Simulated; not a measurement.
Calculated with an electronic-structure code (gas phase, PBE0-D4/def2-TZVP geometries, no zero-point term in ΔE). CCSD(T)/CBS is the MP2 limit (def2-TZVPP, def2-QZVPP) plus CCSD(T) − MP2 in def2-TZVPP, frozen cores. This one scheme is used for every species. Functionals use def2-TZVPP. B3LYP here is the variant with VWN-RPA as its local correlation; programs differ in this. For Ge outer-core shells are correlated without core-valence functions, which leaves a few kJ/mol of doubt a bond. Scalar relativity is left out up to krypton. Each species was taken in one conformer, which may not be the lowest.

`[CH3][Ge]([OH])([OH])[GeH3]` + SiH₄ → `[CH3][Ge]([OH])([OH])[SiH3]` + GeH₄  (formal exchange of groups at a Ge–Ge bond)

| level | ΔE (eV) |
| --- | --- |
| B3LYP-D4 | 0.15 |
| B3LYP | 0.15 |
| MP2/def2-TZVPP | 0.18 |
| CCSD/def2-TZVPP | 0.15 |

**Question.** What does CCSD(T)/CBS give? (Best estimate.)

**Answer.** The program gave: +0.15 eV. The listed levels differ from it by 0.00, 0.00, 0.03, 0.00 eV.

Largest T1 diagnostic among the species: 0.012.

CCSD(T)/CBS has its own doubt, a few kJ/mol and more with outer-core shells, so smaller differences from it don't rank the levels.

Wall-clock times of runs on species here: PBE0-D4/def2-TZVP relaxation (4 runs), 2 to 92 s each. They ran on 2 threads of AMD EPYC 7R13 (where recorded), plus one NVIDIA H100 GPU for 2 of the runs. Some shared hosts and GPUs; development build.
